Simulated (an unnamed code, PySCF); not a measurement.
(E)-1,1-difluorobut-2-ene (C4H6F2), SMILES C(/C(F)F)=C\C. Atoms are numbered in the order given.

```xyz
12

C     -2.6951     0.4675    -0.2403
C     -1.2230     0.5424     0.0155
C     -0.3067    -0.2721    -0.5145
C      1.1601    -0.1704    -0.2360
F      1.4275     0.7737     0.7064
F      1.6309    -1.3670     0.2269
H     -3.2479     0.3130     0.7024
H     -2.9533    -0.3499    -0.9302
H     -3.0688     1.4142    -0.6674
H     -0.8774     1.3299     0.6946
H     -0.5869    -1.0773    -1.2028
H      1.7487     0.0817    -1.1386
```
Charge 0, spin multiplicity 1.

Coordinates come from a B3LYP-D3(BJ)/def2-SVP optimisation. One conformer was computed; it need not be the lowest.

Two levels are set side by side: PBE-D3(BJ)/def2-SVP (unnamed code) and B3LYP-D3(BJ)/def2-SVP (unnamed code). Each level has its own optimised geometry; the coordinates shown are those of the second. Frequencies come from the Hessian of PySCF at each geometry. Differences are taken from unrounded values.

| quantity | B3LYP-D3(BJ) | PBE-D3(BJ) | PBE-D3(BJ) minus B3LYP-D3(BJ) |
|---|---|---|---|
| mean bond length (Å) | 1.242 | 1.249 | 0.007 |
| bond C1–C2 (Å) | 1.496 | 1.496 | -0.001 |
| bond C2–C3 (Å) | 1.336 | 1.345 | 0.009 |
| bond C3–C4 (Å) | 1.497 | 1.499 | 0.003 |
| bond C4–F5 (Å) | 1.361 | 1.369 | 0.008 |
| bond C4–F6 (Å) | 1.367 | 1.376 | 0.009 |
| bond C1–H7 (Å) | 1.104 | 1.111 | 0.008 |
| bond C1–H8 (Å) | 1.100 | 1.108 | 0.007 |
| bond C1–H9 (Å) | 1.104 | 1.111 | 0.008 |
| bond C2–H10 (Å) | 1.096 | 1.104 | 0.009 |
| bond C3–H11 (Å) | 1.096 | 1.104 | 0.008 |
| bond C4–H12 (Å) | 1.107 | 1.117 | 0.011 |
| highest harmonic wavenumber (cm⁻¹) | 3164 | 3097 | -67 |
| mean harmonic wavenumber (cm⁻¹) | 1366 | 1327 | -39 |
| zero-point energy (kcal/mol) | 58.59 | 56.92 | -1.67 |

GGA bonds tend to be longer and softer than those of functionals with exact exchange. Differences between two approximate levels are no errors against the true value.
